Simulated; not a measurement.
Input (HF/def2-TZVP):

Input:
```yaml
crystal:
  periodic: [false, false, false]
  atoms:
    - {symbol: Li, position_ang: [1.28259061, 0.02236053, -0.00513137]}
    - {symbol: Cl, position_ang: [-0.03105679, 1.77987029, -0.00668596]}
    - {symbol: Li, position_ang: [-1.28259061, -0.02236053, 0.00513137]}
    - {symbol: Cl, position_ang: [0.03105679, -1.77987029, 0.00668596]}
basis:
  gaussian:
    orbitals: def2-TZVP
hamiltonian:
  xc: {name: HF}
relax: {f_tol: 0.003, max_steps: 100}
```

End of the output:

```
relax step   3: F+E_penalty+E_count = -25419.73904425 eV  Δ(F+E_penalty+E_count) = -9.289e-4 eV  max|allowed force component| = 1.905e-2 eV/Å  Δτ_max = 0.0106 Å  (27 SCF iters, accepted)
these checks for a lower state are left out or cut short: starts, cluster_reference, orbital_swaps, neighbouring_geometries, increment
integrals: 0.04 GiB planned
814 factors; integrals over basis functions are off by at most 1.8e-4 eV
mean field: 0.24 GiB planned
mean field evaluation 32: about -25419.7391 eV, gradient 1.2e-3 eV
mean field -25419.73911262 eV, -934.1581822707 hartree, gradient 3.0e-5 eV, S^2 0.000000; 0 other end points of the search recorded, 0 dependent functions left out
the calculation of the forces begins
reference -25419.73911262 eV, -934.1581822707 hartree; 20, 20 occupied and 82, 82 virtual orbitals, 814 factors
relax step   4: F+E_penalty+E_count = -25419.73911262 eV  Δ(F+E_penalty+E_count) = -6.837e-5 eV  max|allowed force component| = 4.046e-3 eV/Å  Δτ_max = 0.0039 Å  (27 SCF iters, accepted)
these checks for a lower state are left out or cut short: starts, cluster_reference, orbital_swaps, neighbouring_geometries, increment
integrals: 0.04 GiB planned
814 factors; integrals over basis functions are off by at most 1.8e-4 eV
mean field: 0.24 GiB planned
mean field -25419.73911811 eV, -934.1581824727 hartree, gradient 1.7e-5 eV, S^2 0.000000; 0 other end points of the search recorded, 0 dependent functions left out
the calculation of the forces begins
reference -25419.73911811 eV, -934.1581824727 hartree; 20, 20 occupied and 82, 82 virtual orbitals, 814 factors
relax step   5: F+E_penalty+E_count = -25419.73911811 eV  Δ(F+E_penalty+E_count) = -5.497e-6 eV  max|allowed force component| = 1.168e-4 eV/Å  Δτ_max = 0.0011 Å  (24 SCF iters, accepted)
integrals: 0.04 GiB planned
814 factors; integrals over basis functions are off by at most 1.8e-4 eV
mean field: 0.24 GiB planned
mean field -25419.73911811 eV, -934.1581824727 hartree, gradient 1.7e-5 eV, S^2 0.000000; 1 other end points of the search recorded, 0 dependent functions left out
the calculation of the forces begins
reference -25419.73911811 eV, -934.1581824727 hartree; 20, 20 occupied and 82, 82 virtual orbitals, 814 factors
Total energy: -25419.73911811 eV, -934.1581824727 hartree
Atom 0 at     1.304378     0.022740    -0.005219 Å, force    -0.000048    -0.000001     0.000000 eV/Å
Atom 1 at    -0.031227     1.789611    -0.006723 Å, force    -0.000002     0.000117    -0.000000 eV/Å
Atom 2 at    -1.304378    -0.022740     0.005219 Å, force     0.000048     0.000001    -0.000000 eV/Å
Atom 3 at     0.031227    -1.789611     0.006723 Å, force     0.000002    -0.000117     0.000000 eV/Å
Dipole moment:    -0.000000    -0.000000    -0.000000 e Å
```
